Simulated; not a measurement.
The numbers below are computed, except where a source is named.
Mt I, 109 electrons, occupied as [Rn] 5f14 6d7 7s2 (a chosen configuration; the ground configuration is not known). Code: a radial shooting solver on a logarithmic mesh with Libxc functionals. Model: scalar-relativistic Kohn-Sham, r2SCAN, spin-polarised, spherical densities, finite nucleus; open shells are filled with parallel spins first (spin-orbit coupling, left out, can overturn this in heavy ions); meta-GGA in the generalised Kohn-Sham scheme; Fermi nuclear charge, rms radius 6.02 fm (estimated from 0.836 A^(1/3) + 0.57 fm).

Normalised radial functions P(r) = r R(r), r in bohr:

| r | 5f down | 6d up |
|---|---|---|
| 0.0004619 | 0.0000 | 0.0000 |
| 0.0007405 | 0.0000 | 0.0000 |
| 0.001187 | 0.0000 | 0.0000 |
| 0.001888 | 0.0000 | 0.0001 |
| 0.003027 | 0.0000 | 0.0004 |
| 0.004853 | 0.0000 | 0.0013 |
| 0.00778 | 0.0002 | 0.0041 |
| 0.01247 | 0.0010 | 0.0129 |
| 0.01984 | 0.0051 | 0.0362 |
| 0.0318 | 0.0237 | 0.0889 |
| 0.05099 | 0.0932 | 0.1650 |
| 0.08174 | 0.2880 | 0.1718 |
| 0.131 | 0.6068 | -0.0407 |
| 0.2101 | 0.6498 | -0.2559 |
| 0.3341 | -0.1354 | 0.0674 |
| 0.5357 | -1.1460 | 0.3719 |
| 0.8588 | -1.0802 | -0.2261 |
| 1.377 | -0.4272 | -0.7818 |
| 2.207 | -0.0745 | -0.6336 |
| 3.511 | -0.0053 | -0.2649 |
| 5.628 | -0.0001 | -0.0536 |
| 9.023 | 0.0000 | -0.0040 |

5f down: eigenvalue -50.580 eV, 1 radial node at r = 0.316 bohr, <r> = 0.773 bohr, 90 % of the charge inside 1.18 bohr. 6d up: eigenvalue -6.989 eV, 3 radial nodes at r = 0.123, 0.315, 0.752 bohr, <r> = 1.95 bohr, 90 % of the charge inside 3.00 bohr.

The calculation behind this needed 0.48 s of wall time on one thread (processor not recorded).
